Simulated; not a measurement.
Results of a calculation; reference values are marked as such.
All-electron atom: Np30+ in [Kr] 4d10 4f14 5s2 5p1.

Code: a radial shooting solver on a logarithmic mesh with Libxc functionals. Model: non-relativistic Kohn-Sham, LB94 model potential, spin-polarised, spherical densities, point nucleus; open shells are filled with parallel spins first (spin-orbit coupling, left out, can overturn this in heavy ions); relativity is left out, which matters for an element this heavy.

Energy parts (eV):
part                   energy
kinetic             706839.83
electron-nucleus  -1621084.00
Hartree             219384.65
(The LB94 potential has no energy functional, so no total or exchange-correlation energy is given.)

Orbitals (lengths in bohr, moments of r in powers of bohr; <r^-3> diverges for s and p1/2; r(max) is where P^2 peaks):
[
 {"orbital": "1s up", "occ.": "1", "eigenvalue (eV)": "-103844.8", "<r^-3>": "-", "r(max)": "0.01080"},
 {"orbital": "1s down", "occ.": "1", "eigenvalue (eV)": "-103844.8", "<r^-3>": "-", "r(max)": "0.01080"},
 {"orbital": "2s up", "occ.": "1", "eigenvalue (eV)": "-18773.38", "<r^-3>": "-", "r(max)": "0.05835"},
 {"orbital": "2s down", "occ.": "1", "eigenvalue (eV)": "-18773.21", "<r^-3>": "-", "r(max)": "0.05835"},
 {"orbital": "2p up", "occ.": "3", "eigenvalue (eV)": "-18208.66", "<r^-3>": "29240", "r(max)": "0.04514"},
 {"orbital": "2p down", "occ.": "3", "eigenvalue (eV)": "-18208.36", "<r^-3>": "29240", "r(max)": "0.04514"},
 {"orbital": "3s up", "occ.": "1", "eigenvalue (eV)": "-5374.942", "<r^-3>": "-", "r(max)": "0.1575"},
 {"orbital": "3s down", "occ.": "1", "eigenvalue (eV)": "-5374.740", "<r^-3>": "-", "r(max)": "0.1575"},
 {"orbital": "3p up", "occ.": "3", "eigenvalue (eV)": "-5096.035", "<r^-3>": "6656", "r(max)": "0.1475"},
 {"orbital": "3p down", "occ.": "3", "eigenvalue (eV)": "-5095.805", "<r^-3>": "6655", "r(max)": "0.1475"},
 {"orbital": "3d up", "occ.": "5", "eigenvalue (eV)": "-4574.167", "<r^-3>": "1215", "r(max)": "0.1147"},
 {"orbital": "3d down", "occ.": "5", "eigenvalue (eV)": "-4573.981", "<r^-3>": "1215", "r(max)": "0.1147"},
 {"orbital": "4s up", "occ.": "1", "eigenvalue (eV)": "-1961.418", "<r^-3>": "-", "r(max)": "0.3420"},
 {"orbital": "4s down", "occ.": "1", "eigenvalue (eV)": "-1961.390", "<r^-3>": "-", "r(max)": "0.3421"},
 {"orbital": "4p up", "occ.": "3", "eigenvalue (eV)": "-1831.312", "<r^-3>": "1751", "r(max)": "0.3383"},
 {"orbital": "4p down", "occ.": "3", "eigenvalue (eV)": "-1831.300", "<r^-3>": "1750", "r(max)": "0.3384"},
 {"orbital": "4d up", "occ.": "5", "eigenvalue (eV)": "-1588.724", "<r^-3>": "296.8", "r(max)": "0.3248"},
 {"orbital": "4d down", "occ.": "5", "eigenvalue (eV)": "-1588.754", "<r^-3>": "296.5", "r(max)": "0.3249"},
 {"orbital": "4f up", "occ.": "7", "eigenvalue (eV)": "-1253.167", "<r^-3>": "78.55", "r(max)": "0.2723"},
 {"orbital": "4f down", "occ.": "7", "eigenvalue (eV)": "-1253.188", "<r^-3>": "78.48", "r(max)": "0.2723"},
 {"orbital": "5s up", "occ.": "1", "eigenvalue (eV)": "-981.9954", "<r^-3>": "-", "r(max)": "0.6637"},
 {"orbital": "5s down", "occ.": "1", "eigenvalue (eV)": "-982.0466", "<r^-3>": "-", "r(max)": "0.6629"},
 {"orbital": "5p up", "occ.": "1", "eigenvalue (eV)": "-925.0979", "<r^-3>": "582.9", "r(max)": "0.6750"},
 {"orbital": "5p down", "occ.": "0", "eigenvalue (eV)": "-925.0354", "<r^-3>": "587.4", "r(max)": "0.6739"}
]

The highest occupied level is 5p up at -925.10 eV. Summed over all electrons, <r^2> = 6.320 bohr^2, which gives a Langevin (diamagnetic) susceptibility term of -5.01 x 10^-6 cm^3/mol.

Timing: the calculation behind this took 0.41 s on one thread (processor not recorded).
